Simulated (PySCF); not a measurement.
# How methods differ on the ionisation energy of Sg⁶⁶⁺

Sg⁶⁶⁺ [Kr] 4d4 [4d3/2^4, M_J = 0] → Sg⁶⁷⁺ [Kr] 4d3 [4d3/2^3, M_J = 3/2], as a difference of total energies. All numbers are calculated (PySCF 2.14, the two-component X2C-1e Hamiltonian, in an even-tempered Gaussian basis (15 s from 13 bohr⁻², ratio 2.8; 14 p from 17 bohr⁻², ratio 2.8; 9 d from 17 bohr⁻², ratio 2.8; 3 f from 63 bohr⁻², ratio 3)). Correlated levels: [Ar] 3d10 frozen; the 86 highest virtual spinors dropped. "Screened" scales the spin-orbit matrix elements by Boettger's factors to mimic the two-electron term; Breit and QED terms are absent.

| method | ionisation energy (eV) |
| --- | --- |
| GHF (spin-free) | 4687.9 |
| GMP2 (spin-free) | 4687.7 |
| GHF (screened spin-orbit) | 4752.0 |
| GMP2 (screened spin-orbit) | 4752.5 |

Breit and QED terms and the two-electron picture change are absent.

The spin-free rows relax to the high-spin LS determinant and lack the spin-orbit shift.

The labels give the starting determinants; with spin-orbit coupling the two ends relaxed to ⟨J²⟩ = 0.00, ⟨L²⟩ = 2.84, ⟨S²⟩ = 2.84 and ⟨J²⟩ = 3.75, ⟨L²⟩ = 7.77, ⟨S²⟩ = 2.41.

For comparison: 4750 ± 40 eV (theoretical estimate listed by NIST; NIST Atomic Spectra Database, ionization energies).
